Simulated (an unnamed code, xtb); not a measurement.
Ranking isomers of C5H7ClF2O

8 gas-phase structures of C5H7ClF2O, from a drawn sample of its isomers (lower ones may exist). Each was relaxed with GFN2-xTB; where two conformers were screened, the lower at r2SCAN-D4/def2-SVP is listed:

A. `FC[C@@H]1O[C@@H](F)[C@H]1CCl`, a singlet
B. `C/C(=C\Cl)[C@H](F)OCF`, a singlet
C. `F[C@@H]1OCC[C@@H]1[C@@H](F)Cl`, a singlet
D. `C/C(Cl)=C\COC(F)F`, a singlet
E. `C/C=C(\Cl)COC(F)F`, a singlet
F. `FCO[C@@H]1C[C@@H](Cl)[C@@H]1F`, a singlet
G. `CCO/C(F)=C(\Cl)CF`, a singlet
H. `C/C=C(/CCl)OC(F)F`, a singlet

Problem. Make a reasoned guess at their ranking by r2SCAN-D4/def2-SVP single-point energy.

Solution. Calculated order at r2SCAN-D4/def2-SVP: C (0.0), E (46.5), H (49.2), D (51.2), B (71.9), A (96.6), G (114.6), F (115.5) kJ/mol. Less than 1 kcal/mol parts E and H; H and D; G and F, so the order within those pairs means little.

Energies above the lowest of each column, in kJ/mol; the last columns are at PBE-D3(BJ)/def2-SVP geometries and were run for some of them only (a dash: not run or not comparable):

```tsv
structure	GFN2-xTB	HF/STO-3G	r2SCAN-D4/def2-SVP	PBE-D3(BJ)/def2-SVP	CCSD(T)/def2-SVP + ΔMP2/def2-TZVPP
C	0.0	0.0	0.0	0.0	0.0
E	75.3	164.1	46.5	43.4	43.0
H	75.2	154.9	49.2	41.1	47.7
D	71.9	168.7	51.2	46.7	46.3
B	76.0	180.8	71.9	66.9	–
A	79.1	94.2	96.6	–	–
G	92.7	178.3	114.6	–	–
F	68.3	108.3	115.5	–	–
```

Every level run on C puts it lowest or level with the lowest. CCSD(T)/def2-SVP + ΔMP2/def2-TZVPP orders those it was run on as C (0.0), E (43.0), D (46.3), H (47.7) kJ/mol. Less than 1 kcal/mol parts E and D; D and H, so the order within those pairs means little. Flexible structures stand in one conformer each, not always the lowest. Frequencies (GFN2-xTB) were run for C, D, E, H alone. ΔMP2 is the change of the MP2 energy from the smaller to the larger basis.

Over these structures GFN2-xTB departs from r2SCAN-D4/def2-SVP by 21.0 kJ/mol on average once a common shift is removed. The r2SCAN-D4/def2-SVP energy: about 2.9 s on a shared host (unnamed code).

Hardware for the timed runs behind this: 4 threads of Arm Neoverse V1. The machines were shared, and the unnamed code was a development build.
